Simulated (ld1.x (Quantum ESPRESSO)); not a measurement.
# Scattering properties, ultrasoft potential for neodymium (Nd)

- Element: neodymium
- Generator: ld1.x (Quantum ESPRESSO) 7.5
- Type: ultrasoft
- Functional: PBE
- Relativity: scalar-relativistic
- Frozen core: [Kr] 4d10
- Valence charge: 14
- Reference configuration: 4f4 5s2 5p6 5d0 6s1.5 6p0 (charge +0.5)
- Partial waves: 5s (bound): rcut 2.15, rcutus 2.45 bohr; 6s (bound): rcut 2.15, rcutus 2.45 bohr; 5p (bound): rc 1.80 bohr; 6p (bound, empty): rc 1.80 bohr; 5d (bound, empty): rcut 2.30, rcutus 2.65 bohr; 5d channel at 2.05 Ry: rcut 2.30, rcutus 2.65 bohr; 4f (bound): rcut 1.00, rcutus 1.15 bohr; 4f channel at 4.85 Ry: rcut 1.00, rcutus 1.15 bohr
- Local potential: all-electron potential smoothed inside 1.85 bohr (lloc = -1)
- Core correction: Bessel-smoothed model core inside 0.75 bohr
- Augmentation charge: PSQ, radius 0.90 bohr

The phase is arctan(r·u′/u) with u = r·R(r), unwrapped; energies in Ry, scanned from -5 to 5 Ry. A pole is an energy at which the radial function vanishes at the test radius. The pseudo phase is shifted by a multiple of π to meet the all-electron one at the reference energy, and phase errors are pseudo minus all-electron; the curves can meet again beyond the range given. Levels narrower than the energy grid can be missing from the lists of poles.

```json
{"channel": "s", "radius (bohr)": "2.89", "reference energy (Ry)": "-0.42", "poles, all-electron": "-3.08, 3.03", "poles, pseudo": "-3.08, 3.06, 3.51", "unbroken range about the reference energy with phases within 0.05 rad": "below 3.5", "phase error 1 Ry above the reference energy (rad)": "+0.001"}
{"channel": "p", "radius (bohr)": "2.89", "reference energy (Ry)": "-0.23", "poles, all-electron": "-1.57, 4.37", "poles, pseudo": "-1.57, 4.14", "unbroken range about the reference energy with phases within 0.05 rad": "the whole range", "phase error 1 Ry above the reference energy (rad)": "-0.006"}
{"channel": "d", "radius (bohr)": "2.89", "reference energy (Ry)": "-0.33", "poles, all-electron": "0.66", "poles, pseudo": "0.66", "unbroken range about the reference energy with phases within 0.05 rad": "the whole range", "phase error 1 Ry above the reference energy (rad)": "+0.000"}
{"channel": "f", "radius (bohr)": "2.89", "reference energy (Ry)": "-0.33", "poles, all-electron": "-0.27, 3.47", "poles, pseudo": "-0.27, 3.47", "unbroken range about the reference energy with phases within 0.05 rad": "the whole range", "phase error 1 Ry above the reference energy (rad)": "+0.000"}
```

Phases in the p channel:

```
E (Ry)  all-electron  pseudo
 -5.00         1.394   1.394
 -4.48         1.380   1.380
 -3.96         1.360   1.360
 -3.44         1.331   1.331
 -2.92         1.277   1.277
 -2.40         1.117   1.117
 -1.88        -1.097  -1.097
 -1.36        -1.655  -1.655
 -0.84        -1.766  -1.766
 -0.32        -1.858  -1.858
  0.20        -1.993  -1.994
  0.72        -2.298  -2.303
  1.24        -3.225  -3.252
  1.76        -4.138  -4.157
  2.28        -4.434  -4.446
  2.80        -4.558  -4.569
  3.32        -4.628  -4.639
  3.84        -4.675  -4.689
  4.36        -4.712  -4.729
  4.88        -4.743  -4.769
```

The run behind this took 2.7 s (wall time) on one thread (processor not recorded).
